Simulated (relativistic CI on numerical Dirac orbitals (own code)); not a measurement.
## Inner-shell lines of Pb47+

Method of calculation: Dirac-Coulomb-Breit CI, separate exchange-only KLI orbitals for each configuration, a model potential for QED, unscaled Slater integrals (own radial code, finite nucleus).

CI space (outside the closed core [Ne] 3s2 3d10): 3p6.4s2.4p5, 3p5.4s2.4p5.4d, 3p5.4s2.4p5.5s, 3p5.4s2.4p5.5d, 3p5.4s.4p6.5d, 3p5.4s.4p6.5s, 3p6.4s.4p6. Levels of other configurations are missing.

The table holds the strongest lines. The upper levels have an inner-shell vacancy. Auger decay, open to those above the ionisation limit, is not computed, and radiative decays to configurations outside the model are missing too. Absolute energies can be off by a few tenths of a per cent, so close lines can change order. LS names give the leading component, which can be well under half, for lower levels too. Brackets number the levels in order of energy.

```csv
E (eV),Upper,Lower,A (s⁻¹),gA (s⁻¹)
2976.8,3p5.4s2.4p5.4d 2D_5/2 [18],3p6.4s2.4p5 2P°_3/2 [1],1.71e+13,1.03e+14
2979.9,3p5.4s2.4p5.4d 2P_3/2 [19],3p6.4s2.4p5 2P°_3/2 [1],2.09e+13,8.36e+13
2983.6,3p5.4s2.4p5.4d 2D_5/2 [21],3p6.4s2.4p5 2P°_3/2 [1],1.42e+14,8.50e+14
2985.6,3p5.4s2.4p5.4d 2P_1/2 [23],3p6.4s2.4p5 2P°_3/2 [1],9.28e+13,1.86e+14
2985.8,3p5.4s2.4p5.4d 2P_1/2 [40],3p6.4s2.4p5 2P°_1/2 [2],1.68e+14,3.37e+14
2988.0,3p5.4s2.4p5.4d 2D_3/2 [43],3p6.4s2.4p5 2P°_1/2 [2],1.58e+14,6.33e+14
2988.5,3p5.4s2.4p5.4d 2P_3/2 [26],3p6.4s2.4p5 2P°_3/2 [1],1.39e+14,5.56e+14
3005.0,3p5.4s2.4p5.4d 2S_1/2 [28],3p6.4s2.4p5 2P°_3/2 [1],5.05e+13,1.01e+14
3454.8,3p5.4s2.4p5.4d 4P_1/2 [48],3p6.4s2.4p5 2P°_3/2 [1],6.00e+13,1.20e+14
3456.6,3p5.4s2.4p5.4d 4F_5/2 [50],3p6.4s2.4p5 2P°_3/2 [1],1.78e+13,1.07e+14
3458.8,3p5.4s2.4p5.4d 2D_3/2 [62],3p6.4s2.4p5 2P°_1/2 [2],7.06e+13,2.82e+14
3459.4,3p5.4s2.4p5.4d 2D_5/2 [51],3p6.4s2.4p5 2P°_3/2 [1],5.36e+13,3.22e+14
3459.7,3p5.4s2.4p5.4d 2P_3/2 [52],3p6.4s2.4p5 2P°_3/2 [1],6.68e+13,2.67e+14
3475.6,3p5.4s2.4p5.4d 2P_1/2 [63],3p6.4s2.4p5 2P°_1/2 [2],6.96e+13,1.39e+14
3931.4,3p5.4s2.4p5.5d 2D_5/2 [93],3p6.4s2.4p5 2P°_3/2 [1],2.54e+13,1.52e+14
3932.6,3p5.4s2.4p5.5d 2S_1/2 [94],3p6.4s2.4p5 2P°_3/2 [1],6.79e+13,1.36e+14
3932.8,3p5.4s2.4p5.5d 2P_3/2 [95],3p6.4s2.4p5 2P°_3/2 [1],3.11e+13,1.24e+14
3933.5,3p5.4s2.4p5.5d 2D_5/2 [96],3p6.4s2.4p5 2P°_3/2 [1],1.85e+13,1.11e+14
3934.9,3p5.4s2.4p5.5d 2P_3/2 [98],3p6.4s2.4p5 2P°_3/2 [1],2.40e+13,9.60e+13
3939.4,3p5.4s.4p6.5d 2P°_3/2 [139],3p6.4s.4p6 2S_1/2 [3],4.44e+13,1.78e+14
3939.4,3p5.4s.4p6.5d 2P°_1/2 [140],3p6.4s.4p6 2S_1/2 [3],8.08e+13,1.62e+14
3941.0,3p5.4s2.4p5.5d 2D_3/2 [119],3p6.4s2.4p5 2P°_1/2 [2],2.99e+13,1.20e+14
3941.7,3p5.4s2.4p5.5d 2P_1/2 [122],3p6.4s2.4p5 2P°_1/2 [2],8.50e+13,1.70e+14
3941.8,3p5.4s2.4p5.5d 2D_3/2 [123],3p6.4s2.4p5 2P°_1/2 [2],5.33e+13,2.13e+14
3942.5,3p5.4s.4p6.5d 2P°_3/2 [143],3p6.4s.4p6 2S_1/2 [3],3.83e+13,1.53e+14
3943.6,3p5.4s2.4p5.5d 2D_5/2 [104],3p6.4s2.4p5 2P°_3/2 [1],3.33e+13,2.00e+14
3944.4,3p5.4s2.4p5.5d 2P_3/2 [105],3p6.4s2.4p5 2P°_3/2 [1],3.08e+13,1.23e+14
4427.4,3p5.4s2.4p5.5d 2D_3/2 [167],3p6.4s2.4p5 2P°_1/2 [2],2.62e+13,1.05e+14
4428.6,3p5.4s2.4p5.5d 2P_1/2 [168],3p6.4s2.4p5 2P°_1/2 [2],4.12e+13,8.23e+13
4429.3,3p5.4s2.4p5.5d 2D_5/2 [150],3p6.4s2.4p5 2P°_3/2 [1],2.54e+13,1.52e+14
4429.7,3p5.4s2.4p5.5d 4P_1/2 [151],3p6.4s2.4p5 2P°_3/2 [1],3.71e+13,7.42e+13
4432.2,3p5.4s2.4p5.5d 2P_3/2 [153],3p6.4s2.4p5 2P°_3/2 [1],3.94e+13,1.58e+14
4432.2,3p5.4s2.4p5.5d 2F_5/2 [154],3p6.4s2.4p5 2P°_3/2 [1],1.46e+13,8.75e+13
4432.8,3p5.4s.4p6.5d 4D°_1/2 [176],3p6.4s.4p6 2S_1/2 [3],4.02e+13,8.03e+13
4432.9,3p5.4s.4p6.5d 2P°_3/2 [177],3p6.4s.4p6 2S_1/2 [3],3.57e+13,1.43e+14
```

Time and hardware: the calculation behind this took 0.66 s (wall time) on one thread (processor not recorded).
